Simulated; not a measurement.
InMe2Ph (C₈H₁₁In), relaxed as a singlet with RKS PBE-D4/def2-SVP, starting from the GFN2-xTB geometry. Force threshold 0.03 eV/Å.

In the def2 sets In takes a core potential; there is no spin–orbit coupling.

Start:

```xyz
20

In    1.136   -0.151    1.151
C     0.502   -0.767    3.216
H    -0.567   -0.975    3.244
H     0.732    0.025    3.927
H     1.051   -1.663    3.505
C     3.307    0.214    0.695
H     3.436    0.571   -0.325
H     3.868   -0.711    0.826
H     3.696    0.958    1.389
C    -0.419    0.077   -0.450
C    -0.661   -0.953   -1.353
C    -1.632   -0.829   -2.333
C    -2.376    0.335   -2.427
C    -2.146    1.370   -1.538
C    -1.177    1.238   -0.556
H    -0.079   -1.870   -1.288
H    -1.809   -1.642   -3.025
H    -3.133    0.435   -3.192
H    -2.723    2.282   -1.608
H    -1.005    2.055    0.141
```

Question: Estimate the energy that the relaxation releases and the steps that it takes.

Answer: 7.2 kcal/mol, in 21 steps; 44 s on 4 threads of Arm Neoverse V2 on a shared host. The force fell under the threshold at step 4, but the optimiser went on and released 0.139 eV more. No frequencies were taken in this run, so the end may be a saddle point.

Question: Does the start keep its bonding?

Answer: By distances, no bond broke or formed. The bond that changes most is In1–C10, from 2.24 to 2.18 Å (atoms count from 1).

Question: Predict the relaxed structure.

Answer: 
```csv
atom,x (Å),y (Å),z (Å)
In1,1.1350,-0.1653,1.1714
C2,0.5500,0.2157,3.2448
H3,-0.4797,0.6174,3.3068
H4,1.2481,0.9361,3.7158
H5,0.5977,-0.7299,3.8222
C6,3.1576,-0.7549,0.5807
H7,3.2037,-1.0196,-0.4932
H8,3.4957,-1.6224,1.1819
H9,3.8586,0.0832,0.7702
C10,-0.3749,0.0545,-0.3867
C11,-0.0719,-0.2210,-1.7395
C12,-1.0421,-0.0817,-2.7459
C13,-2.3397,0.3406,-2.4143
C14,-2.6625,0.6205,-1.0766
C15,-1.6876,0.4764,-0.0756
H16,0.9416,-0.5529,-2.0218
H17,-0.7859,-0.3022,-3.7944
H18,-3.1020,0.4518,-3.2012
H19,-3.6795,0.9522,-0.8135
H20,-1.9622,0.7016,0.9689
```
Bond lengths: 6 × C–C 1.40 to 1.41 Å; 3 × C–In 2.18 to 2.19 Å; 11 × C–H 1.10 to 1.11 Å.
